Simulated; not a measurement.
RuCp(CO)2(eta1-allyl) (C₁₀H₁₀O₂Ru), relaxed as a triplet with UKS PBE-D4/def2-SVP, starting from the PBE-D4/def2-SVP geometry of the neutral singlet. Force threshold 0.03 eV/Å.

In the def2 sets Ru takes a core potential; there is no spin–orbit coupling. In the triplet geometry the species has come apart into loosely held pieces. The relaxation made no stability test and no search for a lower SCF solution. At PBE-D4/def2-SVP a singlet of charge 0 lies 1.91 eV below the triplet, each at its own geometry.

Start:

```xyz
23

Ru   -0.012    0.304    0.569
C    -0.254    2.445    1.345
C    -1.543    1.834    1.313
C    -1.851    1.511   -0.063
C    -0.749    1.941   -0.868
C     0.247    2.507   -0.011
H     0.263    2.814    2.239
H    -2.192    1.650    2.177
H    -2.778    1.052   -0.428
H    -0.669    1.830   -1.956
H     1.202    2.943   -0.328
C    -0.769   -1.248    1.244
O    -1.286   -2.196    1.684
C     1.622   -0.105    1.344
O     2.648   -0.304    1.864
C     0.548   -0.796   -1.213
C     1.184   -2.116   -0.993
C     0.604   -3.317   -1.202
H     1.241   -0.101   -1.729
H    -0.385   -0.895   -1.804
H     2.222   -2.097   -0.608
H    -0.431   -3.397   -1.575
H     1.138   -4.259   -0.999
```

| step | energy (eV) | largest force component (eV/Å) | SCF passes |
| --- | --- | --- | --- |
| 1 | -17180.9885 | 3.849 | 34 |
| 2 | -17181.8341 | 1.629 | 37 |
| 3 | -17182.1210 | 0.985 | 35 |
| 4 | -17182.2947 | 0.675 | 32 |
| 5 | -17182.3135 | 0.599 | 33 |
| 6 | -17182.3889 | 0.687 | 28 |
| 7 | -17182.4112 | 0.601 | 29 |
| 8 | -17182.4425 | 0.280 | 29 |
| 9 (rejected) | -17182.4402 | 0.506 | 28 |
| 10 | -17182.4558 | 0.085 | 24 |
| 11 | -17182.4583 | 0.040 | 24 |
| 12 | -17182.4592 | 0.049 | 24 |
| 13 | -17182.4597 | 0.030 | 26 |

Force components are those of the run's own axes.

End:

```xyz
23

Ru   -0.0719    0.2000    0.8421
C    -0.2845    2.3790    1.4475
C    -1.5868    1.7916    1.4192
C    -1.8626    1.3875    0.0581
C    -0.7430    1.7623   -0.7526
C     0.2488    2.3407    0.1038
H     0.2166    2.7959    2.3290
H    -2.2620    1.6767    2.2754
H    -2.7906    0.9247   -0.2981
H    -0.6420    1.5911   -1.8309
H     1.2220    2.7357   -0.2115
C    -0.8593   -1.3252    1.5660
O    -1.3957   -2.2347    2.0670
C     1.5731   -0.2450    1.5894
O     2.6029   -0.4724    2.0946
C     0.9058   -0.9455   -2.3768
C     1.2517   -1.8570   -1.3779
C     0.4582   -2.9217   -0.9475
H     1.5905   -0.1380   -2.6744
H    -0.0646   -1.0153   -2.8959
H     2.2413   -1.7373   -0.9013
H    -0.5426   -3.0943   -1.3765
H     0.7946   -3.5990   -0.1489
```

Bonds lost: Ru1–C16 (atoms count from 1). The end holds 2 separate pieces.

No frequencies were taken in this run, so the end may be a saddle point.

Run time 32 s (2 threads of AMD EPYC 7R13 on a shared host and a share (18 GiB) of an NVIDIA H100 80GB HBM3), peak host memory 0.95 GiB.
